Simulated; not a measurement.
# Cost against result

Saddle point of C₂H₉BrSi, singlet (C₂H₈Si (C[SiH2]C) + HBr → C₂H₇BrSi (C[SiH](C)Br) + H₂; bonds formed: Si1–Br7, H2–H6; bonds broken: Si1–H2, H6–Br7), PBE0-D4/def2-TZVP structure:

Si1  (0.176, 0.105, -0.462)
H2  (1.596, -0.408, 0.452)
C3  (-0.941, 1.174, 0.555)
C4  (-0.289, -1.693, -0.199)
H5  (0.312, 0.270, -1.920)
H6  (1.859, 0.383, 0.235)
Br7  (1.979, 2.187, -0.491)
H8  (-1.072, 2.147, 0.083)
H9  (-1.907, 0.680, 0.693)
H10  (-0.495, 1.345, 1.537)
H11  (-0.382, -1.955, 0.858)
H12  (-1.263, -1.860, -0.675)
H13  (0.425, -2.375, -0.666)
(Å)

Barriers are electronic and count from the start structure reached by relaxing down the imaginary mode.

Basis: as named in each row; cores frozen in the correlated methods. Filled d shells of the heavier atoms are correlated. The def2 sets are not built for correlating such inner shells, so the correlated values are less sure here. B3LYP uses VWN-RPA correlation. Extrapolation: Hartree–Fock as exp(−7.88 √X), correlation as X^−2.97.

Times are rough, for one single point on 8 threads of a shared host (Arm Neoverse V2).

The estimate by CCSD(T) at an estimated basis limit (MP2 extrapolated from triple and quadruple zeta, plus CCSD(T) − MP2 in triple zeta) is 33.57 kcal/mol.

```json
{"method": "HF", "basis": "STO-3G", "time (s)": "under 1", "barrier (kcal/mol)": "93.94", "method less estimate": "60.37"}
{"method": "PBE-D4", "basis": "STO-3G", "time (s)": "under 1", "barrier (kcal/mol)": "66.26", "method less estimate": "32.69"}
{"method": "SPW92", "basis": "def2-SVP", "time (s)": "under 1", "barrier (kcal/mol)": "25.85", "method less estimate": "-7.72"}
{"method": "B3LYP-D4", "basis": "6-31G", "time (s)": "under 1", "barrier (kcal/mol)": "40.17", "method less estimate": "6.61"}
{"method": "PBE-D4", "basis": "def2-SVP", "time (s)": "under 1", "barrier (kcal/mol)": "30.50", "method less estimate": "-3.06"}
{"method": "PBE0-D4", "basis": "def2-SVP", "time (s)": "under 1", "barrier (kcal/mol)": "33.33", "method less estimate": "-0.24"}
{"method": "SPW92", "basis": "def2-TZVPP", "time (s)": "under 1", "barrier (kcal/mol)": "22.93", "method less estimate": "-10.64"}
{"method": "PBE-D4", "basis": "def2-TZVPP", "time (s)": "1", "barrier (kcal/mol)": "27.36", "method less estimate": "-6.21"}
{"method": "BLYP-D4", "basis": "def2-TZVPP", "time (s)": "1", "barrier (kcal/mol)": "30.81", "method less estimate": "-2.76"}
{"method": "B3LYP-D4", "basis": "def2-TZVPP", "time (s)": "2", "barrier (kcal/mol)": "32.81", "method less estimate": "-0.76"}
{"method": "BHLYP-D4", "basis": "def2-TZVPP", "time (s)": "2", "barrier (kcal/mol)": "35.68", "method less estimate": "2.11"}
{"method": "CAM-B3LYP-D4", "basis": "def2-TZVPP", "time (s)": "2", "barrier (kcal/mol)": "35.08", "method less estimate": "1.51"}
{"method": "PBE0-D4", "basis": "def2-TZVPP", "time (s)": "2", "barrier (kcal/mol)": "30.03", "method less estimate": "-3.54"}
{"method": "r2SCAN-D4", "basis": "def2-TZVPP", "time (s)": "3", "barrier (kcal/mol)": "29.02", "method less estimate": "-4.55"}
{"method": "wB97M-V", "basis": "def2-SVP", "time (s)": "3", "barrier (kcal/mol)": "36.19", "method less estimate": "2.62"}
{"method": "r2SCAN0-D4", "basis": "def2-TZVPP", "time (s)": "3", "barrier (kcal/mol)": "30.79", "method less estimate": "-2.78"}
{"method": "RPA on PBE", "basis": "def2-TZVPP", "time (s)": "4", "barrier (kcal/mol)": "37.77", "method less estimate": "4.20"}
{"method": "B2PLYP", "basis": "def2-TZVPP", "time (s)": "4", "barrier (kcal/mol)": "34.55", "method less estimate": "0.98"}
{"method": "PBE-QIDH", "basis": "def2-TZVPP", "time (s)": "4", "barrier (kcal/mol)": "32.57", "method less estimate": "-1.00"}
{"method": "wB97X-V", "basis": "def2-TZVPP", "time (s)": "5", "barrier (kcal/mol)": "34.65", "method less estimate": "1.08"}
{"method": "CCSD(T)", "basis": "def2-SVP", "time (s)": "6", "barrier (kcal/mol)": "43.49", "method less estimate": "9.92"}
{"method": "B97M-V", "basis": "def2-TZVPP", "time (s)": "6", "barrier (kcal/mol)": "33.85", "method less estimate": "0.29"}
{"method": "wB97M-V", "basis": "def2-TZVPP", "time (s)": "6", "barrier (kcal/mol)": "32.87", "method less estimate": "-0.70"}
{"method": "MP2", "basis": "def2-QZVPP", "time (s)": "17", "barrier (kcal/mol)": "32.42", "method less estimate": "-1.15"}
{"method": "CCSD(T)", "basis": "def2-TZVPP", "time (s)": "160", "barrier (kcal/mol)": "36.31", "method less estimate": "2.74"}
```

All methods are single points on the PBE0-D4 structures.

T1 diagnostic: at most 0.010.
